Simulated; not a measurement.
A geometry optimisation was started from the structure below. C2H9NSi (intended: SMILES C[C@H](N)[SiH3]), positions of C2 and Si4 exchanged.

```xyz
13

C     -1.0027    -1.0615    -0.1060
C      1.5051     0.0943    -0.5522
N     -0.7847     1.3507     0.2845
Si    -0.1066     0.0624     0.4151
H     -1.2654    -0.8894    -1.1720
H     -1.9396    -1.1061     0.4889
H     -0.4871    -2.0412    -0.0112
H      0.1327    -0.1298     1.4847
H     -0.1761     2.0864     0.7123
H     -1.6529     1.3258     0.8678
H      1.2199     0.3460    -1.9727
H      2.3694     1.1624    -0.0288
H      2.1880    -1.2001    -0.4104
```
Charge 0, spin multiplicity 1.

Calculation: B3LYP (VWN5)-D3(BJ)/def2-TZVP, restricted as run.

After 10 energy evaluations the energy has fallen by 229.7 kcal/mol and it rearranges, SMILES C[SiH](C)N. Against the start: Newly counted as bonds: C2–H11 (1.47 → 1.09 Å), C2–H12 (1.47 → 1.09 Å), C2–H13 (1.47 → 1.09 Å). The end point (Cs): minimum.

Final geometry:
```xyz
13

C     -1.1284    -1.2756    -0.1777
C      1.6098     0.1474    -0.5659
N     -0.7541     1.5571     0.3896
Si     0.0523     0.0267     0.4646
H     -1.4078    -1.0720    -1.2138
H     -2.0440    -1.3102     0.4184
H     -0.6719    -2.2675    -0.1339
H      0.4563    -0.3730     1.8467
H     -0.2335     2.4056     0.5542
H     -1.6902     1.6475     0.7553
H      1.3717     0.3690    -1.6085
H      2.2706     0.9356    -0.1957
H      2.1694    -0.7906    -0.5333
```

The intended structure (SMILES C[C@H](N)[SiH3]) lies 43.5 kcal/mol higher at this level. Bonds are judged by distance (1.2 times the sum of covalent radii, 1.32 for bridging hydrogen, 1.5 where pieces are held stiffly; atoms across a flat four-ring of two O, N, S or halogen bridges, and doubly bridged s-block atoms, are not joined).
